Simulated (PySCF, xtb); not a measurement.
In(Me)2(PH2) (C₂H₈InP), SMILES [In]([CH3])([CH3])[PH2].

GFN2-xTB run with xtb at its own geometry gives an orbital gap of 2.97 eV and a dipole moment of 1.58 D.

The structure is a stationary point at B3LYP-D3(BJ)/def2-SVP. The structure was generated by enumeration; whether it is a known compound was not checked. The def2 effective core potentials stand for the cores of In; spin–orbit coupling is left out. Other conformers were not sampled.

Problem. What does CAM-B3LYP/def2-TZVP (PySCF) give? (The exact figures need the calculation; the answer reports its results.)

Solution. gap 7.38 eV (levels -7.76 and -0.39 eV), dipole 1.54 D.
